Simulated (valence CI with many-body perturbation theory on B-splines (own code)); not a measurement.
Which ion has this spectrum?

A relativistic CI+MBPT calculation for an atom or ion with 81 electrons gives these levels (eV):

```
   J  Parity       E     g
 9/2     odd   0.000  0.82
 3/2     odd   3.543  0.80
 5/2     odd   5.932  0.80
11/2     odd   9.698  0.98
 9/2     odd  11.647  1.00
 5/2     odd  12.885  1.00
 3/2     odd  12.969  1.27
13/2     odd  13.030  1.00
 7/2     odd  13.208  0.99
 7/2     odd  14.732  1.07
15/2     odd  14.831  1.02
 5/2     odd  15.757  1.10
 1/2     odd  15.829  0.23
 3/2     odd  15.849  1.05
```

The energies are calculated, and their last digits are not significant.

Q: Which is it?
A. Ts36+
B. Mc34+
C. Cn31+
D. Nh32+

A: B. Mc34+, ground level (5f5/2^3) J=9/2.

The run behind this took 96 s of wall time on one thread of Intel Xeon at 2.3 GHz. The host was shared with other jobs.
